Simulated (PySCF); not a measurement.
Cards and structures have been mixed up. Pair them.

Structures:
1. B(NH2Me)F3 (`CN->B(F)(F)F`)
2. `[O+]#[C-]->[Ru+]1234([I])(<-[C-]#[O+])<-[cH]5[cH]->1[cH]->2[cH-]->3[cH]->45` (RuCp(CO)2I)
3. 1-bromo-2-methylbutane (`CC[C@H](C)CBr`)
4. ortho-chlorotoluene (`Cc1ccccc1Cl`)

Card P (geometry PBE0-D3(BJ)/def2-SVP):
* Rotational constants A, B, C: 0.843, 0.474, 0.435 GHz
* Static isotropic polarisability (PBE0/def2-SVPD): 150.0 au
* Lowest triplet excitation (Tamm–Dancoff) (TDA PBE0/def2-SVPD): 2.44 eV
* Vertical ionisation energy (ΔSCF PBE0/def2-SVPD): 7.92 eV
* Strongest line among the 10 lowest singlet transitions (TDDFT PBE0/def2-SVPD): S5 at 4.21 eV (295 nm, f = 0.037)
* Lowest singlet excitation (TDDFT PBE0/def2-SVPD): 2.84 eV (437 nm, f = 0.000)
* Dipole moment (PBE0/def2-SVPD): 5.87 D

Card Q (geometry PBE0-D3(BJ)/def2-SVP):
- Rotational constants A, B, C: 4.040, 1.039, 0.867 GHz
- Static isotropic polarisability (wB97X-D/def2-SVPD): 84.4 au
- HOMO energy (wB97X-D/def2-SVPD): -9.67 eV
- Point group: C1
- Dipole moment (wB97X-D/def2-SVPD): 2.17 D

Card R (geometry PBE0-D3(BJ)/def2-SVP):
- Rotational constants A, B, C: 2.867, 1.537, 1.007 GHz
- Static isotropic polarisability (wB97X-D/def2-SVPD): 94.3 au
- Strongest line among the 10 lowest singlet transitions (TDDFT wB97X-D/def2-SVPD): S5 at 6.83 eV (181 nm, f = 0.652)
- Isotropic shieldings of nuclei other than C and H, by class (GIAO KT2/pcSseg-1): 710 (1 Cl) ppm
- Lowest singlet excitation (TDDFT wB97X-D/def2-SVPD): 5.30 eV (234 nm, f = 0.003)

Card S (geometry PBE0-D3(BJ)/def2-SVP):
* Rotational constants A, B, C: 4.695, 2.659, 2.637 GHz
* Static isotropic polarisability (CAM-B3LYP/def2-SVPD): 38.3 au
* HOMO energy (CAM-B3LYP/def2-SVPD): -11.59 eV
* 13C chemical shifts (computed TMS as zero) by class (GIAO B3LYP/pcSseg-1): 28.3 (1 C) ppm
* Lowest singlet excitation (TDDFT CAM-B3LYP/def2-SVPD): 8.77 eV (141 nm, f = 0.015)
* Strongest line among the 10 lowest singlet transitions (TDDFT CAM-B3LYP/def2-SVPD): S9 at 10.78 eV (115 nm, f = 0.078)
* Dipole moment (CAM-B3LYP/def2-SVPD): 6.24 D

All species are isolated and taken at one optimised geometry (atoms past krypton carry core potentials, spin–orbit coupling is left out); the electronic structure was computed with PySCF and density fitting. NMR classes are plain means over equivalent atoms (diastereotopic ones count apart unless rotation or inversion swaps them), as if these changed places fast.

Question: Which card belongs to which structure?

Answer: P = 2, Q = 3, R = 4, S = 1. What ties each card to its structure:
- 1 (card S), CH5BF3N, monoisotopic mass 99.0 u, 6 heavy atoms: 1 C in 1 class; an asymmetric top with C = 2.637 GHz, the highest such constant on the cards; polarisability 38.3 au for 50 electrons; dipole 6.24 D.
- 2 (card P), C7H5IO2Ru, monoisotopic mass 349.8 u, 11 heavy atoms: an asymmetric top with C = 0.435 GHz, the lowest such constant on the cards; polarisability 150.0 au for 160 electrons; dipole 5.87 D.
- 3 (card Q), C5H11Br, monoisotopic mass 150.0 u, 6 heavy atoms: point group C1; an asymmetric top with C = 0.867 GHz; polarisability 84.4 au for 76 electrons; dipole 2.17 D.
- 4 (card R), C7H7Cl, monoisotopic mass 126.0 u, 8 heavy atoms: an asymmetric top with C = 1.007 GHz; polarisability 94.3 au for 66 electrons.

Wall-clock times: B3LYP/pcSseg-1 NMR shielding (11 atoms), 8.7 s; TDDFT CAM-B3LYP/def2-SVPD (11 atoms), 32 s; KT2/pcSseg-1 NMR shielding (15 atoms), 52 s; PBE0-D3(BJ)/def2-SVP geometry optimisation (4 runs, 11 to 17 atoms), 45 s to 24 min each; TDDFT wB97X-D/def2-SVPD (2 runs, 15 to 17 atoms), 3.5 to 4 min each; TDDFT PBE0/def2-SVPD (16 atoms), 21 min. They ran on one thread of Arm Neoverse V1 or Intel Xeon at 2.5 GHz (where recorded). This isn't a like-for-like benchmark. Some hosts were shared with other jobs.
